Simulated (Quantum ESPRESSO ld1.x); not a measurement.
Ra37+, configuration [Kr] 4d10 4f5. All-electron calculation, Dirac Kohn-Sham, revPBE, spin-unpolarised, spherical densities, point nucleus; open shells are shared between the two j in proportion to 2j + 1. Program: ld1.x of Quantum ESPRESSO 7.5.

Normalised radial functions P(r) = r R(r) (large component), r in bohr:

```
   r/bohr * 3d5/2, o 4f7/2 (the largest magnitude, 2.68, reaches the edge; | marks zero, & curves that meet)
 0.000725 &
0.0009217 &
 0.001181 &
 0.001501 &
 0.001909 &
 0.002426 &
 0.003085 &
 0.003953 &
 0.005025 &
 0.006388 &
 0.008121 &
  0.01032 o*
  0.01312 o*
  0.01682 o *
  0.02138 o   *
  0.02718 o       *
  0.03455 |o          *
  0.04392 |o                  *
  0.05628 | o                          *
  0.07155 |   o                                   *
  0.09096 |       o                                         *
   0.1156 |             o                                        *
    0.147 |                    o                               *
   0.1884 |                             o           *
   0.2395 |                          *        o
   0.3044 |            *                        o
    0.387 |    *                          o
    0.492 |*                    o
   0.6304 *          o
   0.8014 *   o
    1.019 *o
```

3d5/2: eigenvalue -4458.4 eV, 0 radial nodes, <r> = 0.147 bohr, 90 % of the charge inside 0.227 bohr. 4f7/2: eigenvalue -1549.5 eV, 0 radial nodes, <r> = 0.335 bohr, 90 % of the charge inside 0.503 bohr.

Run time: the calculation behind this needed 0.87 s (wall time) on one thread (processor not recorded).
